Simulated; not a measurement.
Ionisation ladder of einsteinium, from Es I to Es VII. Each ion is in the ground configuration listed by NIST, and IE = E(next ion) - E(this ion). Calculated with a radial shooting solver on a logarithmic mesh with Libxc functionals: non-relativistic Kohn-Sham, BLYP, spin-polarised, spherical densities, point nucleus; open shells are filled with parallel spins first (spin-orbit coupling, left out, can overturn this in heavy ions); relativity is left out, which matters for an element this heavy.

species	configuration	E (hartree)	IE, Delta-SCF (eV)	-e(HOMO) (eV)	HOMO	IE, NIST (eV)	kind	error (eV)
Es I	[Rn] 5f11 7s2	-30550.7589	5.299	3.140	7s down	6.368	exp.	-1.069
Es II	[Rn] 5f11 7s1	-30550.5642	10.553	8.082	7s up	12.2	semi-emp.	-1.647
Es III	[Rn] 5f11	-30550.1764	32.389	24.682	5f down	22.7	semi-emp.	+9.689
Es IV	[Rn] 5f10	-30548.9861	48.697	40.329	5f down	38.8	semi-emp.	+9.897
Es V	[Rn] 5f9	-30547.1965	66.199	57.263	5f down	54	theory	+12.099
Es VI	[Rn] 5f8	-30544.7637	84.749	75.309	5f down	71	theory	+13.749
Es VII	[Rn] 5f7	-30541.6493	109.53	91.776	6p down	97	theory	+12.5

Reference values: NIST Atomic Spectra Database (exp. = measured, semi-emp. = semi-empirical, theory = theoretical value adopted there). Errors are taken from the NIST values before rounding. The ionisation energy per charge of the ion left behind rises most, in proportion, at Es III ([Rn] 5f11), from 5.277 to 10.796 eV. Against the entries that are not theoretical the mean signed error is +9.5 % and the largest +42.7 %. Relativity is left out here, which matters for elements this heavy. Open shells are spherical and high-spin; term and fine-structure splittings are not resolved.

Time and hardware: 8 timed runs behind this took 0.25 to 3 s of wall time each (median 0.27 s), on one thread (processor not recorded).
